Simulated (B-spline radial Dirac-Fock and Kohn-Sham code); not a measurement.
## X-ray scattering factor of Pb⁶⁷⁺

System: lead as Pb⁶⁷⁺, [Ne] 3s2 3p3.

Input file task.json (cfg lists n, l and occupation; rrms is the nuclear radius in fm):

```json
{"items": [{
  "Z": 82,
  "q": 67,
  "cfg": [[1, 0, 2], [2, 0, 2], [2, 1, 6], [3, 0, 2], [3, 1, 3]],
  "A": 208,
  "rrms": 5.5012,
  "do": ["scatter"],
  "s": [0.0, 0.05, 0.06, 0.07, 0.09, 0.11, 0.14, 0.18, 0.22, 0.27, 0.34, 0.42, 0.53, 0.66, 0.82, 1.02, 1.26, 1.57, 1.96, 2.44, 3.03, 3.77, 4.7],
  "pz": [0, 0.1, 0.14, 0.19, 0.27, 0.38, 0.53, 0.74, 1.0, 1.4, 2.0, 2.8, 3.9, 5.4, 7.6, 11.0, 15.0, 20.0, 29.0, 40.0, 56.0],
  "hv_scatter": [2000, 5000, 8047.8, 17479.3, 30000, 100000, 500000, 1000000]
}]}
```

Run with: `python xray_run.py task.json out`

Method: Dirac-Fock densities. Computed with a radial atomic solver. f₀ is the Fourier transform of the spherical electron density, S the Waller-Hartree incoherent function, and s = sin θ/λ.

```
s (Å⁻¹)      f₀      S
      0  15.000  0.000
   0.05  14.997  0.004
   0.06  14.995  0.006
   0.07  14.993  0.008
   0.09  14.989  0.014
   0.11  14.983  0.021
   0.14  14.973  0.034
   0.18  14.956  0.056
   0.22  14.934  0.083
   0.27  14.900  0.125
   0.34  14.843  0.197
   0.42  14.761  0.297
   0.53  14.623  0.467
   0.66  14.422  0.710
   0.82  14.125  1.063
   1.02  13.685  1.570
   1.26  13.079  2.241
   1.57  12.211  3.148
   1.96  11.068  4.252
   2.44   9.720  5.447
   3.03   8.303  6.631
   3.77   6.972  7.785
    4.7   5.821  8.946
```

f₀ starts at the number of electrons, 15, and has fallen to half at s ≈ 3.48 Å⁻¹. The sum of ⟨r²⟩ over the electrons is 0.1866 bohr².
